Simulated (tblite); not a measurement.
Compound: C5H9FO2.
Numbering: `[F:1][C@H:2]1[CH2:3][CH2:4][O:5][CH2:6][O:7][CH2:8]1` (hydrogens: H9 on C2; H10, H11 on C3; H12, H13 on C4; H14, H15 on C6; H16, H17 on C8)

Geometry (GFN2-xTB, Å), atoms numbered from 1 in this order:
```xyz
17
C5H9FO2 angstrom
F     -1.2299   -1.7535    1.1264
C     -0.4094   -1.3888    0.0687
C     -1.0679   -0.2389   -0.6878
C     -1.0424    1.0915    0.0727
O      0.1496    1.8177   -0.1535
C      1.2769    1.2910    0.4667
O      1.6478    0.0129    0.0373
C      0.9802   -1.0581    0.6576
H     -0.3612   -2.2733   -0.5781
H     -2.1023   -0.5238   -0.8865
H     -0.5511   -0.1032   -1.6385
H     -1.8364    1.7444   -0.2955
H     -1.1927    0.9203    1.1484
H      2.0989    1.9576    0.1908
H      1.1410    1.2882    1.5680
H      1.6439   -1.9196    0.5497
H      0.8480   -0.8525    1.7304
```

Calculated harmonic vibrations of the isolated species, GFN2-xTB (tblite), most abundant isotopes, no scaling. Against measured fundamentals such values can be off by several per cent, at times by over 20. One conformer, not necessarily the lowest.

Harmonic wavenumbers (cm⁻¹): 42.5, 166.8, 248.9, 330.0, 369.5, 393.8, 426.3, 470.8, 602.9, 615.1, 817.9, 859.4, 929.9, 937.8, 977.6, 1003.0, 1024.8, 1075.9, 1084.7, 1091.7, 1120.1, 1137.0, 1194.0, 1227.3, 1246.7, 1283.3, 1294.2, 1294.5, 1320.8, 1343.4, 1349.6, 1358.7, 1432.8, 1439.8, 1448.2, 1459.9, 2763.7, 2878.7, 2883.1, 2920.2, 2971.1, 2975.6, 2980.6, 2999.1, 3010.9.

A = 3172, B = 1881, C = 1392 MHz; mass 120.059 u (most abundant isotopes); point group C1, symmetry number 1.

Q: What is the zero-point energy?

A: Half the sum of the wavenumbers: 30401 cm⁻¹ = 363.68 kJ/mol.

Q: What is S at 350 K and 1 bar for an ideal gas of classical rigid rotors and harmonic oscillators?

A: Translation 171.90, rotation 119.36, vibration 85.93: S = 377.2 J/(mol K).

Q: And Cp and H(350 K) − H(0)?

A: Cp = 144.38 J/(mol K), of which vibrations give 111.12 (their classical limit is 45 R = 374.2); H(350 K) − H(0) = 28.52 kJ/mol without the zero-point energy, 16.88 from vibrations.

Q: Which modes carry the vibrational entropy at 350 K?

A: 42.5 cm⁻¹: 22.83; 166.8 cm⁻¹: 11.61; 248.9 cm⁻¹: 8.48; 330.0 cm⁻¹: 6.39; 369.5 cm⁻¹: 5.59; 393.8 cm⁻¹: 5.16 J/(mol K); the other 39 give 25.86 together.

Q: How do the functions run with temperature in this model?

A: 
```csv
T (K),S (J/(mol K)),Cp (J/(mol K)),H − H(0) (kJ/mol),G − H(0) (kJ/mol),ln q(vib)
150,292.2,70.2,7.43,-36.40,1.55
250,335.8,104.5,16.10,-67.84,2.95
298.15,355.8,123.4,21.58,-84.49,3.69
400,397.8,164.1,36.24,-122.87,5.38
600,477.5,229.3,75.99,-210.49,9.01
900,583.1,290.5,154.80,-370.03,14.64
```

q(vib) and H(0) count from the zero-point level.

Q: What must be added to the electronic energy to get the Gibbs energy at 350 K and 1 bar?

A: ZPE + [H(350 K) − H(0)] − T·S = 363.68 + 28.52 − 132.02 = 260.18 kJ/mol.

Q: Blend soft modes into free rotors: weight 1/[1 + (100 cm⁻¹/ν̃)⁴] for the oscillator and the rest for a rotor with moment μB/(μ + B), μ = h/(8π²ν), B = 10⁻⁴⁴ kg m². What vibrational entropy results?

A: 79.40 J/(mol K) in place of 85.93, which changes −T·S at 350 K by +2.29 kJ/mol.

Hindered rotation and anharmonicity are outside this model. Other conformers, if any are populated, would add a mixing term that is left out. The structure is chiral; the term R ln 2 for an equal mix with its mirror image is left out.

On Arm Neoverse N1, one thread, on a shared host, this took 0.77 s. This covers the Hessian and the dipole derivatives.
